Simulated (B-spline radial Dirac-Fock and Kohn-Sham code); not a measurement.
Energy-loss ionisation edge M1 (3s) of Cf

System: neutral californium in the configuration [Rn] 5f10 7s2. These are calculated numbers from a radial finite-basis atomic code; the model is the first Born approximation with generalised oscillator strengths from a Dirac-Hartree-Slater potential (longitudinal and transverse terms; continuum final states only, so no white lines or fine structure). The edge is taken at 6761.0 eV (tabulated value).

Partial cross sections σ(β, Δ) in barn, integrated over a window Δ above the edge and up to the collection semi-angle β, for parallel illumination:

```csv
E₀ (kV),β (mrad),Δ = 25 eV,Δ = 50 eV,Δ = 100 eV,Δ = 200 eV,Δ = 300 eV
60,20,0.0431,0.0848,0.166,0.322,0.469
60,50,0.226,0.444,0.873,1.69,2.47
80,20,0.0572,0.113,0.221,0.429,0.624
80,50,0.272,0.536,1.05,2.05,2.99
100,100,0.683,1.36,2.68,5.24,7.68
120,20,0.0839,0.165,0.325,0.630,0.919
120,50,0.333,0.656,1.29,2.51,3.68
200,5,0.0106,0.0209,0.0412,0.0797,0.116
200,10,0.0407,0.0803,0.158,0.306,0.445
200,20,0.132,0.261,0.513,0.997,1.46
200,100,0.706,1.42,2.83,5.56,8.18
300,10,0.0667,0.132,0.259,0.502,0.732
300,50,?,?,?,?,?
300,100,0.711,1.45,2.91,5.75,8.48
```

Task: Give the row for 300 kV and 50 mrad.

Result: 0.445 b for 25 eV, 0.881 b for 50 eV, 1.74 b for 100 eV, 3.40 b for 200 eV, 4.99 b for 300 eV.
